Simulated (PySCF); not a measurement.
The PySCF input:
```python
from pyscf import gto, scf, dft

mol = gto.Mole()
mol.atom = '''
    C     0.02096193   -0.29118014   -1.19660672
    C     0.00440730    0.00402097    0.01711055
    H     0.10767277   -0.53985429   -2.20994473
    O    -0.03248602    0.28285117    1.16086522
'''
mol.basis = '3-21g'
mol.spin = 1
mol.verbose = 4
mol.build()

mf = dft.UKS(mol)
mf.xc = 'm06'
mf.kernel()
```

### Question
What is the computed nuclear repulsion energy (PySCF with M06/3-21G)?

### Answer
52.9167 Eh

### Question
Give the number of basis functions at the level M06/3-21G.

### Answer
29

Neither value depends on the functional or the SCF state: the nuclear repulsion follows from the nuclear charges and positions, the number of basis functions from the elements and the basis set.
